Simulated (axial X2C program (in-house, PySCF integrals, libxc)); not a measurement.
Results of a calculation; reference values are marked as such.
# HsC: input and output

Program: an in-house relativistic program for diatomic molecules.

Input file and command:
```json
{"zs": [108, 6], "q": 0, "bas": ["dyall-cv3z", "dyall-v3z"], "levels": ["PBE0", "HF", "PBE50", "r2SCAN", "r2SCAN0"], "cc": true, "r0": 1.92, "thr": -2.0, "nmax": 140}
```
```bash
python so2c.py task.json out
```

Keys: zs atomic numbers; q charge; bas basis sets; levels methods; cc coupled cluster on or off; r0 starting distance in Å; thr threshold in hartree for freezing inner shells (an s shell follows its p shell); nmax most natural virtual spinors. HF also brings MP2.

Output of the HF step, with spin–orbit coupling, at R = 1.738 Å for the state Ω = 0. It starts from PBE0 orbitals of this distance.

```
two-component X2C + atomic mean field  HF
basis functions 263  fitting functions 1197  grid points 5075
iter        total energy     max residual
   1     -42800.585726077     1.69e+00
   2     -42800.636698610     1.55e-02
   3     -42800.638178706     3.09e-03
   4     -42800.638576983     5.65e-03
   5     -42800.638839772     1.65e-03
   6     -42800.639024704     2.30e-03
   7     -42800.639202310     1.10e-03
   8     -42800.639285812     3.79e-04
   9     -42800.639304040     3.61e-04
  10     -42800.639307723     1.91e-04
  11     -42800.639309105     8.05e-05
  12     -42800.639309544     4.65e-05
  13     -42800.639309624     1.64e-05
  14     -42800.639309638     8.79e-06
  15     -42800.639309641     2.97e-06
  16     -42800.639309643     1.68e-06
converged
one-electron -58003.71780895  Coulomb 15720.25119420  exact exchange -659.89232751  xc functional 0.00000000  nuclear repulsion 197.29967358  atomic mean-field constant -54.58004096
correlated 12  virtual 304  natural virtual 140  E(MP2) -0.449724359  MP2 remainder -0.007292164
iter   CCSD correlation   residual
   1     -0.376377813   3.25e-01
   2     -0.405687301   1.74e-01
   3     -0.412188973   5.37e-02
   4     -0.413472609   2.83e-02
   5     -0.414242295   1.52e-02
   6     -0.414373063   7.91e-03
   7     -0.414394920   4.55e-03
   8     -0.414465203   2.34e-03
   9     -0.414487505   1.09e-03
  10     -0.414485425   5.01e-04
  11     -0.414482551   2.32e-04
  12     -0.414479924   1.26e-04
  13     -0.414479457   7.49e-05
  14     -0.414479220   4.37e-05
  15     -0.414478980   2.41e-05
  16     -0.414479138   1.35e-05
  17     -0.414478825   7.99e-06
  18     -0.414478840   5.11e-06
(T) -0.032426653  T1 0.0557  D1 0.1136  max T2 0.100
```
Energies are in hartree; totals compare only within one Hamiltonian and basis. T1 is large, a sign of multireference character or of a spin-contaminated reference. T1 in the output is the amplitude norm over the root of the electron number; divide by √2 for the Lee–Taylor value. The determinant is spin-polarised beyond a pure state at some levels (its spin-free form has ⟨S²⟩ too high), which makes Re and μ there less reliable.

Time and hardware: the calculation behind this (2 atoms in its input) needed 9.5 s on 2 threads of Intel Xeon 6975P-C (Granite Rapids). The host was shared with other jobs, which can slow a run.
